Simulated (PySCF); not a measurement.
## Spin states and ions at one geometry of [WO3(CN)]−

PySCF 2.14.0, RKS r2SCAN, W def2-SVP with ECP60, O def2-SVP, C def2-SVP, N def2-SVP; non-relativistic Hamiltonian with scalar-relativistic core potentials where named; density fitting; no spin-orbit coupling; singlets restricted, open shells unrestricted. The geometry is relaxed for charge -1, singlet, vacuum:

```xyz
6

W     0.0000   -0.0360   -0.2452
O     1.4409    0.1698   -1.2183
O     0.0000    1.0713    1.1119
O    -1.4409    0.1698   -1.2183
C     0.0000   -2.0469    0.5332
N     0.0000   -3.1378    0.9546
```

Energies count from the relaxed state; an electron taken off or put on is at rest in vacuum. Charges and spins are Mulliken's.

```
                     state  energy (eV)  spin squared  charge on W1 (e)  spin on W1 (e)  dipole about the centre of mass (D)
charge -1, singlet, vacuum         0.00          0.00              0.98            0.00                                 0.99
charge -1, triplet, vacuum         4.24          2.02              0.87            0.45                                 3.83
```

Q: What does the state charge 0, doublet, vacuum give?

A: energy (eV) 5.64, spin squared 0.78, charge on W1 (e) 1.26, spin on W1 (e) -0.24, dipole about the centre of mass (D) 1.58.

With an electron taken off (doublet) the charges change, summed by element, by W +0.27 e, O +0.60 e, C -0.00 e, N +0.13 e. The vertical ionisation energy is 5.64 eV, against −ε(HOMO) = 2.51 eV of the relaxed state. The level lies 3.1 eV too high, as is usual for semilocal functionals and global hybrids, which keep a self-interaction error.

Open shells may have lower solutions than those found. Hard to converge, so the more doubtful: charge 0, doublet, vacuum.

No frequency check is given that shows the relaxed geometry to be a minimum.

Run times: 4 timed runs behind this (inputs of 6 atoms) needed 6.9 to 98 s of wall time each, on 2 threads of AMD EPYC 9R45 (Zen 5). The hosts were shared, so the times are rough.
